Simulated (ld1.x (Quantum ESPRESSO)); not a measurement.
Pseudopotential generation for europium (Eu): PAW, PBE, scalar-relativistic.

europium, PAW, made with ld1.x (Quantum ESPRESSO) 7.5 (PBE, scalar-relativistic). Core [Kr] 4d10 4f7, reference 5s2 5p6 5d0 6s1.75 6p0.25. Waves: 5s (bound): rcut 2.25, rcutus 2.35 bohr; 6s (bound): rcut 2.25, rcutus 2.35 bohr; 5p (bound): rcut 2.45, rcutus 3.45 bohr; 6p (bound): rcut 2.45, rcutus 3.45 bohr; 5d (bound, empty): rcut 3.65, rcutus 4.35 bohr; 5d channel at 0.35 Ry: rcut 3.65, rcutus 4.35 bohr. Local part: all-electron potential smoothed inside 3.80 bohr (lloc = -1). Core correction: Bessel-smoothed model core, default radius (core density twice the valence density). Augmentation charge: BESSEL, radius 1.85 bohr.

All-electron outer shells of the reference configuration (PBE, scalar-relativistic, ld1.x):

| shell | level (eV) | outermost node (bohr) | outermost maximum (bohr) |
| --- | --- | --- | --- |
| 4d | -135.16 | 0.27 | 0.57 |
| 5s | -45.02 | 0.67 | 1.23 |
| 5p | -24.12 | 0.72 | 1.41 |
| 6s | -3.82 | 1.67 | 3.60 |
| 4f | -3.06 | – | 0.60 |
| 5d | -1.81 | 0.82 | 2.13 |
| 6p | -1.36 | 2.02 | 4.86 |

Question: Does the generator finish with these settings?

Answer: Yes, a potential is produced and its reference levels are reproduced.

Question: Estimate the cutoffs (Ry, on a coarse ladder) from which the occupation-weighted sum of valence levels, in a spherical-Bessel basis at the reference potential, stays within 10 and 1 mRy of its value at 400 Ry.

Answer: 15 Ry and 18 Ry.

Question: What does a ghost test show?

Answer: No extra level below or beside the all-electron valence levels (s, p, d, f tested).

Question: Is the overlap operator S = 1 + Σ q|β⟩⟨β| positive definite (Bessel basis up to 400 Ry)?

Answer: Yes: its lowest eigenvalue is 0.09 (p channel).

Question: Which valence shell sets the plane-wave cutoff?

Answer: 6s: its level needs 18 Ry to come within 1 mRy, against 12 Ry for 6p.

Its largest configuration-test error is +1.3 meV (5s2 5p6 5d0 6s2 6p0). Test run stopped at test 2 of 7 (negative rho).

The run behind this needed 1.3 s (wall time) on one thread (processor not recorded).
